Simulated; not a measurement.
Level of theory: frozen-core CCSDTQ/6-31g // B3LYP-D3(BJ)/def2-TZVP.

Input:
```yaml
crystal:
  periodic: [false, false, false]
  atoms:
    - { symbol: Al, position_ang: [-0.37314, 0.027307, -0.423005] }
    - { symbol: S, position_ang: [1.993541, -0.145896, 0.074927] }
    - { symbol: H, position_ang: [-0.953363, -1.416197, -0.347756] }
    - { symbol: H, position_ang: [-0.667044, 1.534784, -0.682163] }
basis:
  gaussian: { orbitals: "6-31g" }
correlation:
  method: ccsdtq
total_charge: 1
magnetization:
  spin_polarized: true
  initial_magnetization: 2
```

Output:

```
WARN dft: RAYON_NUM_THREADS=2 ignored (pool sized by the plan → 2); use --threads N
Functional definition: HF
618 factors; integrals over basis functions are off by at most 1.0e-7 eV
mean field evaluation 1: about -17419.4616 eV, gradient 1.0e1 eV
mean field evaluation 2: about -17419.4661 eV, gradient 1.0e1 eV
mean field evaluation 4: about -17421.6248 eV, gradient 2.2e0 eV
mean field evaluation 8: about -17421.7921 eV, gradient 1.5e-1 eV
mean field evaluation 16: about -17421.7716 eV, gradient 6.9e-1 eV
mean field evaluation 32: about -17419.8444 eV, gradient 7.2e0 eV
mean field evaluation 64: about -17420.7516 eV, gradient 5.8e-2 eV
mean field evaluation 96: about -17420.7517 eV, gradient 4.4e-2 eV
mean field evaluation 128: about -17421.7896 eV, gradient 3.4e-1 eV
mean field evaluation 160: about -17420.7477 eV, gradient 4.9e-2 eV
mean field -17421.79292060 eV, -640.2390809167 hartree, gradient 2.1e-6 eV, S^2 2.007048; 8 other end points of the search recorded, 0 dependent functions left out
determinant -17421.79292060 eV, -640.2390809167 hartree, with singles and doubles -17423.72599205 eV, -640.3101199822 hartree
determinant -17420.75174758 eV, -640.2008185138 hartree, with singles and doubles -17422.76741194 eV, -640.2748928128 hartree
determinant -17420.49089614 eV, -640.1912324005 hartree, with singles and doubles -17422.45922767 eV, -640.2635672500 hartree
10 core orbitals not correlated
reference -17421.79292060 eV, -640.2390809167 hartree; 6, 4 occupied and 14, 16 virtual orbitals, 618 factors
second order -1.39966157 eV of doubles, -0.00000000 eV of singles
cycle   1  -1.74036425 eV  change   -3.4e-1 eV  update   5.5e-2
cycle   2  -1.94080289 eV  change   -2.0e-1 eV  update   2.5e-2
cycle   3  -1.96258931 eV  change   -2.2e-2 eV  update   1.0e-2
cycle   4  -1.97081471 eV  change   -8.2e-3 eV  update   6.2e-3
cycle   5  -1.97318814 eV  change   -2.4e-3 eV  update   3.1e-3
cycle   6  -1.97350675 eV  change   -3.2e-4 eV  update   1.5e-3
cycle   7  -1.97335749 eV  change    1.5e-4 eV  update   7.7e-4
cycle   8  -1.97344102 eV  change   -8.4e-5 eV  update   3.6e-4
cycle   9  -1.97345840 eV  change   -1.7e-5 eV  update   1.8e-4
cycle  10  -1.97341973 eV  change    3.9e-5 eV  update   8.5e-5
cycle  11  -1.97342413 eV  change   -4.4e-6 eV  update   5.0e-5
cycle  12  -1.97342297 eV  change    1.2e-6 eV  update   3.2e-5
cycle  13  -1.97342723 eV  change   -4.3e-6 eV  update   1.3e-5
cycle  14  -1.97342694 eV  change    2.9e-7 eV  update   5.7e-6
cycle  15  -1.97342561 eV  change    1.3e-6 eV  update   2.4e-6
cycle  16  -1.97342495 eV  change    6.7e-7 eV  update   1.3e-6
cycle  17  -1.97342472 eV  change    2.3e-7 eV  update   7.6e-7
Total energy: -17423.76634532 eV, -640.3116029375 hartree
```
